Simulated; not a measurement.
MgC4⁺, relaxed as a quartet with UKS PBE0-D4/def2-SVP, starting from the PBE0-D4/def2-SVP geometry of the charge +1 doublet. Force threshold 0.02 eV/Å.

At PBE0-D4/def2-SVP a doublet of charge 1 lies 1.35 eV below the quartet, each at its own geometry. The structure comes from a short search, and lower isomers may exist.

Start:

```xyz
5

Mg    2.9495   -0.8912   -0.0075
C    -2.5622    0.7737    0.0052
C     1.0931   -0.3300   -0.0019
C    -0.0875    0.0266    0.0007
C    -1.3929    0.4209    0.0035
```

Q: Estimate the energy that the relaxation releases and the steps that it takes.

A: 0.49 eV, in 5 steps; 64 s on 4 threads of Arm Neoverse V1 on a shared host. No frequencies were taken in this run, so the end may be a saddle point.

Q: Does the start keep its bonding and symmetry?

A: By distances, no bond broke or formed. The bond that changes most is Mg1–C3, from 1.94 to 2.25 Å (atoms count from 1). Point group C∞v at the start, C∞v at the end, both within 0.05 Å.

Q: Predict the relaxed structure.

A: 
Cartesian coordinates in Å:
```
Mg 3.198 -0.966 -0.008
C -2.633 0.795 0.006
C 1.044 -0.315 -0.002
C -0.168 0.051 0.001
C -1.441 0.436 0.004
```
Bond lengths: 3 × C–C 1.25 to 1.33 Å; 1 × C–Mg 2.25 Å.
